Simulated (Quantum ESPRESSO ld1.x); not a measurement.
The run below uses ld1.x (Quantum ESPRESSO 7.5).

```
 &input
    atom='Fm',
    iswitch=1,
    rel=2,
    dft='PBESOL',
    config='[Xe] 4f14 5d3',
    rel_dist='average',
    verbosity='high',
    lsmall=.true.,
    prefix='ld1',
    max_out_wfc=37,
    file_charge='ld1.rho',
 /
```

Command: `OMP_NUM_THREADS=1 ld1.x < ld1.in > ld1.out`

It prints (banner and zero overlaps left out):

```
     Program LD1 v.7.5 starts

     --------------------------- All-electron run ----------------------------

     dirac relativistic calculation

     atomic number is100.00
     dft =PBESOL   lsd =0 sic =0 latt =0  beta=0.20 tr2=1.0E-14
     Exchange-correlation= PBESOL
                           (   1   4  10   8   0   0   0)
     mesh =2153 r(mesh) = 100.56757 a.u. xmin = -8.00 dx = 0.00800
     1 Ry =  13.60569312 eV, c = 137.03599908

     n l j   nl                  e(Ry)          e(Ha)          e(eV)
     Spin orbit split results
     1 0 0.5 1S 1( 2.00)  -10536.178283148   -5268.089141574-143352.0084097
     2 0 0.5 2S 1( 2.00)   -2081.938980256   -1040.969490128 -28326.2228662
     2 1 0.5 2P 1( 2.00)   -2013.673323535   -1006.836661768 -27397.4212900
     2 1 1.5 2P 1( 4.00)   -1583.414399657    -791.707199828 -21543.4504083
     3 0 0.5 3S 1( 2.00)    -583.322921259    -291.661460630  -7936.5126583
     3 1 0.5 3P 1( 2.00)    -552.589916915    -276.294958458  -7518.3688324
     3 1 1.5 3P 1( 4.00)    -451.078928640    -225.539464320  -6137.2414773
     4 0 0.5 4S 1( 2.00)    -197.881851376     -98.940925688  -2692.3197444
     4 1 0.5 4P 1( 2.00)    -183.747298618     -91.873649309  -2500.0093572
     4 1 1.5 4P 1( 4.00)    -155.811064379     -77.905532190  -2119.9175271
     3 2 1.5 3D 1( 4.00)    -404.631629739    -202.315814869  -5505.2937821
     3 2 2.5 3D 1( 6.00)    -385.143478936    -192.571739468  -5240.1439827
     5 0 0.5 5S 1( 2.00)     -86.767189743     -43.383594871  -1180.5277568
     5 1 0.5 5P 1( 2.00)     -80.682078317     -40.341039159  -1097.7355981
     5 1 1.5 5P 1( 4.00)     -72.200635565     -36.100317783   -982.3396908
     4 2 1.5 4D 1( 4.00)    -134.029977367     -67.014988684  -1823.5707413
     4 2 2.5 4D 1( 6.00)    -129.033117516     -64.516558758  -1755.5849996
     4 3 2.5 4F 1( 6.00)    -100.428872073     -50.214436037  -1366.4044141
     4 3 3.5 4F 1( 8.00)     -99.015206909     -49.507603455  -1347.1705197
     5 2 1.5 5D 1( 1.20)     -62.984624937     -31.492312469   -856.9494784
     5 2 2.5 5D 1( 1.80)     -61.501992939     -30.750996469   -836.7772424
     Averaged results
     1 0     1S 1( 2.00)  -10536.178283148   -5268.089141574-143352.0084097
     2 0     2S 1( 2.00)   -2081.938980256   -1040.969490128 -28326.2228662
     2 1     2P 1( 6.00)   -1726.834040949    -863.417020475 -23494.7740355
     3 0     3S 1( 2.00)    -583.322921259    -291.661460630  -7936.5126583
     3 1     3P 1( 6.00)    -484.915924732    -242.457962366  -6597.6172624
     4 0     4S 1( 2.00)    -197.881851376     -98.940925688  -2692.3197444
     4 1     4P 1( 6.00)    -165.123142459     -82.561571229  -2246.6148038
     3 2     3D 1(10.00)    -392.938739257    -196.469369629  -5346.2039025
     5 0     5S 1( 2.00)     -86.767189743     -43.383594871  -1180.5277568
     5 1     5P 1( 6.00)     -75.027783149     -37.513891575  -1020.8049932
     4 2     4D 1(10.00)    -131.031861457     -65.515930728  -1782.7792963
     4 3     4F 1(14.00)     -99.621063408     -49.810531704  -1355.4136173
     5 2     5D 1( 3.00)     -62.095045738     -31.047522869   -844.8461368

     final scf error:  7.1E-15 reached in  27 iterations

     Etot =  -69134.759812 Ry,  -34567.379906 Ha, -940626.326132 eV

     Ekin =   89863.700649 Ry,   44931.850324 Ha, 1222657.933921 eV
     Encl = -178919.550474 Ry,  -89459.775237 Ha,-2434324.497458 eV
     Eh   =   20959.792087 Ry,   10479.896044 Ha,  285172.499063 eV
     Exc  =   -1038.702073 Ry,    -519.351037 Ha,  -14132.261658 eV
```

Run on one thread of a shared host, so times are rough (Intel(R) Xeon(R) Processor @ 2.60GHz): 0.7 s of CPU time, 0.82 s wall, 27 iterations on 2153 mesh points.
